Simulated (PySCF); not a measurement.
Positional isomers: azulene boryl. Isolated molecules, 0 K electronic values unless said otherwise. One relaxed conformer stands for each flexible species; it need not be the lowest. Strings in code marks are SMILES.

The S1 excitation (TDA) from two functionals at the same geometries (PBE0-D3(BJ)/def2-SVP), both in PySCF: PBE-D3(BJ)/def2-TZVP and PBE0-D3(BJ)/def2-TZVP. Excitations are Tamm–Dancoff values on a coarser integration grid. The basis has no diffuse functions, so Rydberg states are missing or too high.

```json
[
 {"species": "`Bc1cc2cccccc-2c1`", "PBE-D3(BJ)/def2-TZVP (eV)": "1.93", "PBE0-D3(BJ)/def2-TZVP (eV)": "2.10"},
 {"species": "`Bc1ccc2cccc-2cc1`", "PBE-D3(BJ)/def2-TZVP (eV)": "1.87", "PBE0-D3(BJ)/def2-TZVP (eV)": "2.06"},
 {"species": "`c1cc(c2cccccc-21)B`", "PBE-D3(BJ)/def2-TZVP (eV)": "2.50", "PBE0-D3(BJ)/def2-TZVP (eV)": "2.66"},
 {"species": "`c1c2-c(cc(B)cc1)ccc2`", "PBE-D3(BJ)/def2-TZVP (eV)": "2.49", "PBE0-D3(BJ)/def2-TZVP (eV)": "2.61"},
 {"species": "`Bc1ccccc2cccc1-2`", "PBE-D3(BJ)/def2-TZVP (eV)": "1.79", "PBE0-D3(BJ)/def2-TZVP (eV)": "1.97"}
]
```

Over these rows, drawn at random from the members with no instability flagged (it was tested for open shells, ions and some series alone), PBE minus PBE0-D3(BJ): mean -0.16 eV, from -0.19 eV to -0.12 eV.
